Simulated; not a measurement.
Q: Species: Cm+. Configuration: [Rn] 5f7 7s2. Calculated with a radial shooting solver on a logarithmic mesh with Libxc functionals: Dirac Kohn-Sham, PBE, spin-unpolarised, spherical densities, finite nucleus; open shells fill j = l - 1/2 first; Fermi nuclear charge, rms radius 5.8153 fm. Some entries of the table are withheld. Estimate them.

orbital,occ.,eigenvalue (eV),<1/r> (bohr^-1),<r^2> (bohr^2)
1s1/2,2,-128368.8,132.4,0.0002319
2s1/2,2,-24379.42,33.81,(1)
2p1/2,2,-23573.81,33.83,0.002309
2p3/2,4,-18834.79,23.94,0.003469
3s1/2,2,-6246.070,12.25,0.02196
3p1/2,2,-5871.843,12.17,0.01961
3p3/2,4,-4767.764,9.547,0.02568
3d3/2,4,-4172.545,9.451,0.01916
3d5/2,6,-3954.064,8.946,0.02076
4s1/2,2,-1638.532,5.255,0.1009
4p1/2,2,-1466.251,5.149,0.09998
4p3/2,4,-1172.236,4.251,0.1265
4d3/2,4,-897.7141,4.075,(2)
4d5/2,6,-844.4303,3.898,(3)
4f5/2,6,-482.9950,3.647,0.1232
4f7/2,8,-468.6094,3.580,0.1271
5s1/2,2,-378.6088,2.363,0.4220
5p1/2,2,-309.3056,2.252,0.4535
5p3/2,4,-236.1687,1.914,0.5740
5d3/2,4,-134.2238,1.694,0.7089
5d5/2,6,-123.3052,1.625,0.7595
6s1/2,2,-63.1477,0.9948,2.031
6p1/2,2,-42.6017,(4),2.526
6p3/2,4,-30.6805,(5),3.434
5f5/2,6,-14.8644,1.105,1.791
5f7/2,1,-13.4723,1.074,1.916
7s1/2,2,-10.4743,0.3602,13.61

A: 
(1) 2s1/2 <r^2> (bohr^2): 0.003390
(2) 4d3/2 <r^2> (bohr^2): 0.1245
(3) 4d5/2 <r^2> (bohr^2): 0.1327
(4) 6p1/2 <1/r> (bohr^-1): 0.8842
(5) 6p3/2 <1/r> (bohr^-1): 0.7395

Time and hardware: the calculation behind this took 0.23 s (wall time) on one thread (processor not recorded).
